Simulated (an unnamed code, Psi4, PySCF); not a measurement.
C₄H₅, charge +1, singlet, geometry from GFN2-xTB (a state made from the parent by changing its charge). Base run: MP2/STO-3G (PySCF).

The PySCF input:
```python
from pyscf import gto, scf, mp

mol = gto.M(
    atom='''
C    -1.728995    0.636489   -0.054494
C    -0.576655    0.187998    0.185136
C     0.669524   -0.300407    0.472681
C     1.591701   -0.520324   -0.499252
H    -2.595569    0.016892   -0.270787
H    -1.984917    1.692840   -0.070609
H     0.893417   -0.506518    1.515307
H     1.381736   -0.319412   -1.540836
H     2.571881   -0.906340   -0.257496
''',
    basis='sto-3g',
    charge=1,
    spin=0,
    verbose=4,
)

mf = scf.RHF(mol)
mf.kernel()

pt = mp.MP2(mf)
pt.kernel()
print('E(MP2) = %.10f' % pt.e_tot)
```

The same geometry, method and basis name were run in the unnamed code and Psi4 and PySCF, at each program's defaults and at the settings that a row names. The base is PySCF at its defaults. Differences at the defaults can come from grids, fitting, cores and function types together.

| code and settings | ΔE vs base (µEh) | basis functions | E (Eh) | SCF cycles |
|---|---|---|---|---|
| PySCF, defaults (exact integrals, spherical functions, all electrons correlated) | 0.0 | 25 | -152.40342 | 10 |
| Psi4, defaults (density fitting with its default set, spherical functions, all electrons correlated) | [?] | 25 | [?] | 12 |
| unnamed code, defaults (factorised integrals, spherical functions, frozen core) | 1804 | 25 | -152.40162 | - |
| PySCF, frozen core | 1797 | 25 | -152.40163 | 10 |
| Psi4, exact integrals, spherical functions, frozen core | 1797 | 25 | -152.40163 | 12 |
| unnamed code, high accuracy, frozen core | 1797 | 25 | -152.40163 | - |

What belongs in the gaps?


- Psi4, defaults (density fitting with its default set, spherical functions, all electrons correlated), ΔE vs base (µEh): -456
- Psi4, defaults (density fitting with its default set, spherical functions, all electrons correlated), E (Eh): -152.40388
